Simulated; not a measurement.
Cost and result for the atomization energy of `C[SiH](O)[SiH2]O` (13 atoms, 12 bonds).

Z-matrix (Å, degrees):
```
C
Si 1 1.861
H 1 1.093 2 110.2
H 1 1.093 2 110.6 3 119.3
H 1 1.092 2 111.2 3 -120.1
O 2 1.656 1 108.9 3 57.9
Si 2 2.354 1 114.6 3 174.1
H 2 1.494 1 108.7 3 -62.7
H 6 0.961 2 114.5 1 145.4
O 7 1.667 2 100.2 1 -139.8
H 7 1.495 2 113.9 1 -22.0
H 7 1.493 2 115.3 1 101.2
H 10 0.958 7 118.3 2 179.0
```

Charge 0, multiplicity 1. All single points use the PBE0-D4/def2-TZVP geometry. It is one conformer, not always the lowest. Program: an electronic-structure code. All runs use 2 threads of an AMD EPYC 7R13 on a shared host and a share of an NVIDIA H100 80 GB. Times are those of one run each, without the atoms' runs, and a repeat can differ threefold. Electronic energies, without spin–orbit coupling; frozen cores. CCSD(T)/CBS adds CCSD(T) − MP2 in def2-TZVPP to the MP2 limit, and its time is that of the two runs behind it. T1 = 0.012. B3LYP takes the VWN-RPA correlation (the form of Gaussian; ORCA's B3LYP/G).

CCSD(T)/CBS is a level of theory with its own doubt, some kJ/mol a heavy atom from the limit and from the frozen cores, so smaller differences don't rank the functionals.

```tsv
level	functions	wall time	atomization (kJ/mol)	difference from CCSD(T)/CBS	per bond
PBE-D4/def2-TZVPP (with forces)	289	1.9 s	4675.4	1.1	0.1
r2SCAN-D4/def2-TZVPP (with forces)	289	1.9 s	4657.9	-16.4	-1.4
PBE0-D4/def2-TZVPP	289	1.9 s	4612.3	-62.0	-5.2
MP2/def2-QZVPP	551	3.2 s	4674.1	-0.2	0.0
B3LYP-D4/def2-TZVPP (with forces)	289	3.5 s	4643.3	-31.0	-2.6
B2PLYP/def2-TZVPP	289	4.5 s	4597.1	-77.2	-6.4
ωB97X-V/def2-TZVPP	289	6 s	4674.8	0.5	0.0
CCSD(T)/def2-TZVPP	289	6 s	4543.7	-130.6	-10.9
ωB97M-V/def2-TZVPP (with forces)	289	8 s	4664.0	-10.3	-0.9
CCSD(T)/CBS(def2)	–	9.3 s	4674.3	0.0	0.0
```

The D4 term adds +43.8 kJ/mol with B3LYP and +23.2 kJ/mol with PBE0; it sums over pairs of atoms, weighted by their polarisabilities, and B3LYP, whose exchange is more repulsive, gets the larger term. In def2-TZVPP, CCSD(T) changes the Hartree–Fock value by +1119.3 kJ/mol (the triples alone add +55.9 kJ/mol) and MP2 changes it by +1171.7 kJ/mol; breaking electron pairs costs correlation energy, which Hartree–Fock lacks. From PBE to PBE0 (25 % exact exchange), in def2-TZVPP and without D4, the atomization energy moves by −59.1 kJ/mol: exact exchange takes away binding that semilocal exchange gives to molecules.
